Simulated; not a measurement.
The zinc ion Zn3+, configuration [Ar] 3d9. Method: Dirac Kohn-Sham, LDA (Slater exchange, Perdew-Zunger correlation), spin-unpolarised, spherical densities, finite nucleus; open shells fill j = l - 1/2 first; Fermi nuclear charge, rms radius 3.9283 fm; computed with a radial shooting solver on a logarithmic mesh with Libxc functionals.

Normalised radial functions P(r) = r R(r) (large component), r in bohr:

```
   r/bohr * 2p1/2, o 2p3/2 (the largest magnitude, 2.18, reaches the edge; | marks zero, & curves that meet)
 0.002403 &
 0.003055 &
 0.003852 &
 0.004897 o*
 0.006225 |&
 0.007914 |&
  0.01006 | &
  0.01279 |  &
  0.01613 |   o*
   0.0205 |     o*
  0.02607 |        o*
  0.03314 |            o*
  0.04212 |                  o*
  0.05355 |                         o*
  0.06808 |                                 o*
  0.08585 |                                          o*
   0.1091 |                                                 o*
   0.1387 |                                                      &
   0.1764 |                                                     &
   0.2242 |                                              *o
    0.285 |                                   &
   0.3595 |                      *o
    0.457 |           &
   0.5809 |    &
   0.7385 |&
   0.9388 &
    1.193 &
    1.505 &
    1.913 &
    2.432 &
    3.092 &
```

2p1/2: eigenvalue -1061.7 eV, 0 radial nodes, <r> = 0.196 bohr, 90 % of the charge inside 0.321 bohr. 2p3/2: eigenvalue -1037.9 eV, 0 radial nodes, <r> = 0.200 bohr, 90 % of the charge inside 0.326 bohr.

Cost: the calculation behind this took 0.11 s (wall time) on one thread (processor not recorded).
